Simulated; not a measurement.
Reactions of AlBH4 (`[BH2][AlH2]`).

Isolated molecules relaxed with PBE0-D4/def2-TZVP; ΔE leaves out vibrations. CCSD(T)/CBS is the MP2 limit (def2-TZVPP, def2-QZVPP) plus CCSD(T) − MP2 in def2-TZVPP, frozen cores. This one scheme is used for every species. Functionals use def2-TZVPP. B3LYP here is the variant with VWN-RPA as its local correlation; programs differ in this. One conformer a species, not always the lowest.

```
                                                        reaction  B3LYP-D4 (kJ/mol)  r2SCAN-D4 (kJ/mol)  B2PLYP (kJ/mol)
                 `[BH2][AlH2]` + `N=C=O` → `O=C=[N][AlH2]` + BH₃               -178                -172             -183
`[BH2][AlH2]` + `[OH][AlH][CH2]S` → `B[O][AlH][CH2]S` + `[AlH3]`               -177                -170             -176
         `[BH2][AlH2]` + `C[SiH2]F` → `F[SiH2][CH2][AlH2]` + BH₃                -37                 -37              -39
                 `[BH2][AlH2]` + `C=C=N` → `C=C=[N][AlH2]` + BH₃               -154                -150             -158
```

Q: Give the CCSD(T)/CBS values in the same order. (Best estimate.)

A: The calculation gave: -177, -168, -41, -149 kJ/mol.

Largest T1 diagnostic: 0.018, for `N=C=O`.

Wall times of runs on species here (4 to 11 atoms): PBE0-D4/def2-TZVPP single point (11 runs), 0.35 to 4.3 s each; PBE0-D4/def2-TZVP vibrational analysis (10 runs), 3.5 s to 2.9 min each. They ran on 2 to 4 threads of various AMD EPYC, Arm Neoverse and Intel Xeon processors (where recorded). Some hosts were shared with other jobs. The program was a development build.
